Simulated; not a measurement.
Consider the substitution at a C–C bond: `C=CC1CC1` + `O[SiH2][SiH3]` → `C=CO[SiH2][SiH3]` + `C1CC1`.

Computed with an electronic-structure code on PBE0-D4/def2-TZVP structures; ΔE is electronic, products minus reactants. CCSD(T)/CBS adds triple-zeta CCSD(T) − MP2 to the extrapolated MP2 energy (def2 sets, frozen cores). DFT in def2-TZVPP. B3LYP here is the variant with VWN-RPA as its local correlation; programs differ in this. One conformer a species, not always the lowest.

```csv
level,ΔE (kJ/mol)
B97M-V,41.7
B3LYP-D4,36.7
B3LYP,36.4
r2SCAN0,42.4
CAM-B3LYP,36.1
MP2/def2-TZVPP,50.9
SCS-MP2/def2-TZVPP,46.4
HF/def2-QZVPP,36.0
```

What does CCSD(T)/CBS give? (An estimate is asked.)

The program gave: +47.4 kJ/mol. The listed levels differ from it by -5.7, -10.7, -11.0, -5.0, -11.3, 3.5, -1.0, -11.4 kJ/mol.

What do rigid-rotor, harmonic-oscillator terms from PBE0-D4/def2-TZVP frequencies (298.15 K, 1 bar) make of the CCSD(T)/CBS value? (Best estimate.)

The calculation gave: ΔZPE = 0.0 kJ/mol, ΔH = +48.0 kJ/mol, ΔS = -2 J/(mol·K), ΔG = +48.6 kJ/mol. Modes under 50 cm⁻¹ make the entropy rough.

Largest T1 diagnostic among the species: 0.013.

In def2-TZVPP, CCSD(T) changes the Hartree–Fock value by +8.7 kJ/mol (the triples alone add +0.6 kJ/mol) and MP2 changes it by +14.9 kJ/mol. At CCSD(T), def2-SVP lies −12.5 kJ/mol from the extrapolated value and def2-TZVPP −2.7 kJ/mol. From BLYP to BHLYP (50 % exact exchange), in def2-TZVPP and without D4, ΔE moves by +4.0 kJ/mol.

CCSD(T)/CBS has its own doubt, a few kJ/mol and more with outer-core shells, so smaller differences from it don't rank the levels.

Wall times of runs on species here (9 to 13 atoms): PBE0-D4/def2-TZVPP single point (4 runs), 2.3 to 3.9 s each; B3LYP-D4/def2-TZVPP single point (4 runs), 2.9 to 6.5 s each; PBE0-D4/def2-TZVP relaxation (4 runs), 9.5 to 73 s each; PBE0-D4/def2-TZVP vibrational analysis (4 runs), 75 s to 3.8 min each. They ran on 2 to 4 threads of various AMD EPYC, Arm Neoverse and Intel Xeon processors (where recorded). Some hosts were shared, so the times are rough. The program was a development build.
